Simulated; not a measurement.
# ClH3Si3+: structure from calculated spectroscopic constants

These gas-phase data were calculated for one isomer of ClH3Si3+ at PBE0-D3(BJ)/def2-SVP (harmonic, unscaled wavenumbers; equilibrium rotational constants with average atomic masses):

* rotational constants: 4.873, 1.532, 1.303 GHz
* all wavenumbers above 1500 cm⁻¹: 2255, 2240, 2236

Candidates:

(1) the doublet with the links of `Cl[SiH]1[SiH][SiH+]1`
(2) the doublet with the links of `Cl[Si]1[SiH+][SiH2]1`

Task: Assign the data to one candidate and say why. Where the bands don't settle it, estimate the moments of inertia from typical bond lengths.

Result: Candidate (1). The rotational constants decide: (2) would give 5.297, 1.414, 1.132 GHz.

The same quantities for all candidates:

```tsv
	rotational constants (GHz)	wavenumbers above 1500 cm⁻¹	E above the lowest, PBE0-D3(BJ)/def2-SVP (kcal/mol)
(1)	4.873, 1.532, 1.303	2255, 2240, 2236	3.8
(2)	5.297, 1.414, 1.132	2265, 2244, 2234	0.0
```

Harmonic stretches to hydrogen usually lie a few per cent above observed fundamentals. Open shells are spin-unrestricted. Programs: an electronic-structure code.

Run times: 4 timed runs behind this (inputs of 7 atoms) needed 12 to 85 s of wall time each, on 2 threads of AMD EPYC 7R43 (Zen 3). Launch command: `dft run input.yaml --threads 2 --pin off --max-ram 4350MiB --events-out events.jsonl --progress --plain --runs-dir runs`. The hosts were shared, and the program was a development build.
